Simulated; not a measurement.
Values are calculated unless marked as measured or tabulated.
Pu I, configuration [Rn] 5f6 7s1.75 6d0.25 (fractional occupations, a model configuration). Code: a radial shooting solver on a logarithmic mesh with Libxc functionals. Model: scalar-relativistic Kohn-Sham, B86b exchange with PBE correlation, spin-polarised, spherical densities, finite nucleus; open shells are filled with parallel spins first (spin-orbit coupling, left out, can overturn this in heavy ions); Fermi nuclear charge, rms radius 5.8948 fm.

Unscreened Slater integrals over Kohn-Sham orbitals (eV). They are taken over the spin-up orbitals. Empty in this configuration: 7p.

| integral | value |
|---|---|
| F0(6d,6d) | 7.0414 |
| F2(6d,6d) | 3.4485 |
| F4(6d,6d) | 2.2061 |
| F0(6d,5f) | 9.1575 |
| F2(6d,5f) | 2.7151 |
| F4(6d,5f) | 1.4168 |
| G1(6d,5f) | 1.8176 |
| G3(6d,5f) | 1.2453 |
| G5(6d,5f) | 0.90702 |
| F0(6d,7s) | 6.3915 |
| G2(6d,7s) | 2.6948 |
| F0(6d,6p) | 8.9256 |
| F2(6d,6p) | 3.6199 |
| G1(6d,6p) | 3.6123 |
| G3(6d,6p) | 2.2304 |
| F0(6d,7p) | 4.6946 |
| F2(6d,7p) | 1.8005 |
| G1(6d,7p) | 1.5521 |
| G3(6d,7p) | 1.0221 |
| F0(5f,5f) | 17.858 |
| F2(5f,5f) | 8.6093 |
| F4(5f,5f) | 5.5370 |
| F6(5f,5f) | 4.0355 |
| F0(5f,7s) | 7.6194 |
| G3(5f,7s) | 0.51497 |
| F0(5f,6p) | 15.140 |
| F2(5f,6p) | 6.8748 |
| G2(5f,6p) | 4.9304 |
| G4(5f,6p) | 3.5520 |
| F0(5f,7p) | 5.1127 |
| F2(5f,7p) | 0.70421 |
| G2(5f,7p) | 0.18452 |
| G4(5f,7p) | 0.15819 |
| F0(7s,7s) | 6.0213 |
| F0(7s,6p) | 7.4763 |
| G1(7s,6p) | 0.68292 |
| F0(7s,7p) | 4.5944 |
| G1(7s,7p) | 2.3374 |
| F0(6p,6p) | 13.853 |
| F2(6p,6p) | 7.5419 |
| F0(6p,7p) | 5.0581 |
| F2(6p,7p) | 0.90279 |
| G0(6p,7p) | 0.13958 |
| G2(6p,7p) | 0.18772 |
| F0(7p,7p) | 3.9156 |
| F2(7p,7p) | 2.0800 |

Derived for the open shells (J is the average intra-shell exchange parameter used in DFT+U). 5f: F4/F2 = 0.643, F6/F2 = 0.469, J = (286 F2 + 195 F4 + 250 F6)/6435 = 0.7072 eV. 6d: Racah B = F2/49 - 5 F4/441 = 0.04537 eV, C = 35 F4/441 = 0.1751 eV, C/B = 3.86, F4/F2 = 0.640, J = (F2 + F4)/14 = 0.4039 eV.

Run time: the run behind this took 0.51 s on one thread (processor not recorded).
